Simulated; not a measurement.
Species: the californium ion Cf+. Configuration: [Rn] 5f10 7s1. Calculated with a radial shooting solver on a logarithmic mesh with Libxc functionals: scalar-relativistic Kohn-Sham, PBE, spin-polarised, spherical densities, finite nucleus; open shells are filled with parallel spins first (spin-orbit coupling, left out, can overturn this in heavy ions); Fermi nuclear charge, rms radius 5.84 fm (estimated from 0.836 A^(1/3) + 0.57 fm).

Unscreened Slater integrals over Kohn-Sham orbitals (cm^-1). They are taken over the spin-up orbitals. Empty in this configuration: 6d.

integral    value
F0(7s,7s)   55788
F0(7s,5f)   70527
G3(7s,5f)  4108.4
F0(7s,6p)   68369
G1(7s,6p)  7161.1
F0(7s,6s)   70018
G0(7s,6s)  2617.9
F0(7s,6d)   59810
G2(7s,6d)   25407
F0(5f,5f)  170590
F2(5f,5f)   83300
F4(5f,5f)   53988
F6(5f,5f)   39506
F0(5f,6p)  135280
F2(5f,6p)   59103
G2(5f,6p)   39347
G4(5f,6p)   28749
F0(5f,6s)  158270
G3(5f,6s)   49418
F0(5f,6d)   85489
F2(5f,6d)   24253
F4(5f,6d)   12265
G1(5f,6d)   13905
G3(5f,6d)  9987.1
G5(5f,6d)  7395.3
F0(6p,6p)  119910
F2(6p,6p)   65236
F0(6p,6s)  132400
G1(6p,6s)   80462
F0(6p,6d)   82010
F2(6p,6d)   34854
G1(6p,6d)   35750
G3(6p,6d)   22081
F0(6s,6s)  151720
F0(6s,6d)   85088
G2(6s,6d)   15374
F0(6d,6d)   66670
F2(6d,6d)   33852
F4(6d,6d)   21950

Derived for the open shells (J is the average intra-shell exchange parameter used in DFT+U). 5f: F4/F2 = 0.648, F6/F2 = 0.474, J = (286 F2 + 195 F4 + 250 F6)/6435 = 6873 cm^-1.

Cost: the run behind this took 0.5 s of wall time on one thread (processor not recorded).
